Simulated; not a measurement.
Reactions of `C=[CH][AlH][OH]`.

Gas-phase electronic energies from the program, PBE0-D4/def2-TZVP geometries. CCSD(T)/CBS is the MP2 limit (def2-TZVPP, def2-QZVPP) plus CCSD(T) − MP2 in def2-TZVPP, frozen cores. This one scheme is used for every species, atoms too. DFT in def2-TZVPP. Open shells (•) are unrestricted, without spin–orbit coupling. Spin–orbit coupling would lower the free atoms: a little for Al, C, O. Elements past krypton have def2 core potentials. Bonds to I are less sure, by a few kJ/mol each and by 10 to 20 or more in all where they break to atoms, as the def2 sets lack core-valence functions. Each species was taken in one conformer, which may not be the lowest.

```
                                                   reaction  ωB97M-V (eV)
                 `C=[CH][AlH][OH]` → Al• + 2 C• + 5 H• + O•         35.50
          `C=[CH][AlH][OH]` + HCl → `C=[CH][AlH][Cl]` + H₂O         -0.32
                       `C=[CH][AlH][OH]` → `C=[C](O)[AlH2]`          2.10
            `C=[CH][AlH][OH]` + HI → `[OH][AlH][I]` + `C=C`         -1.55
                      `C=[CH][AlH][OH]` → `C[CH]1[O][AlH]1`          1.74
   `C=[CH][AlH][OH]` + `C=CF` → `C=[C](F)[AlH][OH]` + `C=C`          0.01
         `C=[CH][AlH][OH]` + BH₃ → `[BH2][AlH][OH]` + `C=C`          0.39
                     `C=[CH][AlH][OH]` → `[CH3][AlH][CH]=O`          1.79
           `C=[CH][AlH][OH]` + H–F → `C=[CH][AlH][F]` + H₂O         -0.55
`C=[CH][AlH][OH]` + `OB(O)Cl` → `C=COB(O)Cl` + `[OH][AlH2]`          0.76
```

(1) Give the CCSD(T)/CBS values in the same order. (Estimate.)

Largest T1 diagnostic: 0.018, for Al•.

Results:

(1) The program gave: 35.52, -0.35, 2.18, -1.60, 1.80, 0.01, 0.36, 1.90, -0.55, 0.80 eV.

Wall-clock times of runs on species here (2 to 10 atoms): PBE0-D4/def2-TZVPP single point (19 runs), 0.15 to 12 s each on 2 to 4 threads; B97M-V/def2-TZVPP single point (18 runs), 0.45 to 29 s each on 2 threads; CCSD(T)/def2-TZVPP single point (19 runs), 0.25 s to 2.7 min each on 2 to 4 threads; PBE0-D4/def2-TZVP vibrational analysis (18 runs), 0.8 s to 6.6 min each on 2 threads. They ran on various AMD EPYC, Arm Neoverse and Intel Xeon processors (where recorded). Some hosts were shared with other jobs. The program was a development build.
